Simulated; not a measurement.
The numbers below are computed, except where a source is named.
The mean radii <r> (bohr) of the occupied orbitals of an atom or ion are listed with their occupations. Level of theory: scalar-relativistic Kohn-Sham, Wu-Cohen GGA, spin-polarised, spherical densities, finite nucleus; Fermi nuclear charge, rms radius of each element as measured or else 0.836 A^(1/3) + 0.57 fm (a radial shooting solver on a logarithmic mesh with Libxc functionals).

orbital  occ.      <r>
1s down     1  0.01033
1s up       1  0.01033
2s up       1  0.04335
2s down     1  0.04335
2p up       3  0.04306
2p down     3  0.04306
3s up       1   0.1129
3s down     1   0.1129
3p up       3   0.1216
3p down     3   0.1216
3d up       5   0.1120
3d down     5   0.1120
4s up       1   0.2410
4s down     1   0.2410
4p up       3   0.2683
4p down     3   0.2683
4d up       5   0.2770
4d down     5   0.2770
4f up       7   0.2640
4f down     7   0.2639
5s up       1   0.4785
5s down     1   0.4785
5p up       3   0.5508
5p down     3   0.5508
5d up       5   0.6252
5d down     5   0.6248
6s up       1    1.000
6s down     1   0.9942
6p up       3    1.253
5f up       7   0.7765
5f down     7   0.7713
6p down     3    1.243
6d up       5    1.786
7s up       1    2.381
7s down     1    2.452
7d up       2    6.944

Name the element and its charge. Open shells, if any, are filled with parallel spins first.

Answer. Z = 109, meitnerium, charge 0: Mt in [Rn] 5f14 6d5 7s2 7d2. The 1s radius gives Z: for a bare nucleus <r> = (2 gamma + 1)/(2Z) with gamma = sqrt(1 - (Z/c)^2), 0.01015 bohr for Z = 109, and screening makes it slightly larger (0.01033 here). The occupations add up to 109, and the charge is Z minus that.

The calculation behind this took 0.37 s of wall time on one thread (processor not recorded).
